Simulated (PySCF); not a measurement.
B(Cl)(GeH3)(OH) (BClGeH₄O), SMILES [B](O)(Cl)[GeH3]. Heavy atoms are numbered as in [B:1]([Cl:2])([GeH3:3])[OH:7]. Hydrogens are named by the atom that carries them.

Geometry optimised at PBE-D3(BJ)/def2-SVP. Other conformers were not sampled.

Computed with CAM-B3LYP/def2-TZVP in PySCF.

ESP charges are fitted to the potential on shells at 1.4 to 2.0 van der Waals radii. Atomic charges (e), one atom of each kind:

| atom | Löwdin | meta-Löwdin | ESP fit | IAO | Mulliken |
|---|---|---|---|---|---|
| B1 | -1.21 | 0.17 | (withheld) | 0.16 | 0.23 |
| Cl2 | 0.51 | -0.13 | -0.19 | -0.12 | -0.15 |
| Ge3 (GeH3) | 0.41 | 0.22 | 0.12 | 0.33 | -0.06 |
| H on Ge3 | -0.04 | -0.05 | (withheld) | -0.08 | -0.01 |
| O7 (OH) | 0.20 | -0.47 | -0.53 | -0.50 | -0.34 |
| H on O7 | 0.22 | 0.36 | (withheld) | 0.37 | 0.33 |

Question: Complete the blanks. (Estimate from the structure and the level; the computed values follow.)

Answer: 
- B1, ESP fit: 0.34
- H on Ge3, ESP fit: -0.05
- H on O7, ESP fit: 0.41
